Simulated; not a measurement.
C2H10AlClSi, singlet: at a first-order saddle point.

The input file, in.yaml:

```yaml
crystal:
  periodic: [false, false, false]
  atoms:
    - {symbol: Al, position_ang: [-0.182984, 0.712422, -0.342959]}
    - {symbol: C, position_ang: [1.850814, 0.216825, -0.147655]}
    - {symbol: C, position_ang: [-1.020436, -0.158607, -1.857882]}
    - {symbol: Cl, position_ang: [-0.432452, 2.743782, 0.177274]}
    - {symbol: H, position_ang: [0.698396, -0.136702, 0.779020]}
    - {symbol: Si, position_ang: [-0.804958, -0.601420, 1.855168]}
    - {symbol: H, position_ang: [2.101979, -0.753524, -0.576301]}
    - {symbol: H, position_ang: [2.467155, 0.409031, 0.731968]}
    - {symbol: H, position_ang: [2.114928, 1.001029, -0.873269]}
    - {symbol: H, position_ang: [-0.819419, -1.232939, -1.859406]}
    - {symbol: H, position_ang: [-0.640797, 0.256404, -2.796378]}
    - {symbol: H, position_ang: [-2.103512, -0.016404, -1.847775]}
    - {symbol: H, position_ang: [-0.747189, -2.088134, 1.788367]}
    - {symbol: H, position_ang: [-0.240460, -0.156353, 3.157824]}
    - {symbol: H, position_ang: [-2.240967, -0.195611, 1.811903]}
basis:
  gaussian: {orbitals: def2-TZVPP}
hamiltonian: {xc: pbe}
correlation: {method: rpa}
```

Launched with

```bash
dft run in.yaml --threads 8 --pin off --events-out ev --progress --plain --max-ram 19148MiB
```

Output of the program:

```
Functional definition: PBE
  name "PBE"
  cite "Perdew, Burke & Ernzerhof, Phys. Rev. Lett. 77, 3865 (1996) doi:10.1103/PhysRevLett.77.3865"
  parent pbe
  parameter kappa = 0.804
  parameter beta = 0.06672455060314922
  exchange = pbe_x(kappa = kappa, mu = beta*pi^2/3)
  correlation = pbe_c(beta = beta)
1865 factors; integrals over basis functions are off by at most 1.2e-3 eV
mean field evaluation 1: about -29201.8288 eV, gradient 8.9e1 eV
mean field evaluation 2: about -29201.8178 eV, gradient 8.9e1 eV
mean field evaluation 4: about -29218.1028 eV, gradient 2.5e1 eV
mean field evaluation 8: about -29220.3486 eV, gradient 3.9e-1 eV
mean field evaluation 16: about -29220.3486 eV, gradient 3.4e-4 eV
mean field -29220.34863069 eV, -1073.8280059140 hartree, gradient 4.9e-6 eV, S^2 0.000000; 0 other end points of the search recorded, 0 dependent functions left out
17 core orbitals not correlated: weight in the atoms' cores, before any rotation towards them, 1.000 or more for the frozen orbitals, at most 0.000 for the correlated occupied ones
reference -29167.78901331 eV, -1071.8964756015 hartree; 16, 16 occupied and 295, 295 virtual orbitals, 1865 factors
Total energy: -29206.37826167 eV, -1073.3146043221 hartree
```

The lines “mean field evaluation” count trial sets of orbitals through the whole run, from several starts and some on an approximate energy, so they need not fall steadily or lie above the final value.

Hardware: 8 CPU threads of an Arm Neoverse V1, shared host. Wall time 6 s; peak host memory 0.98 GiB.
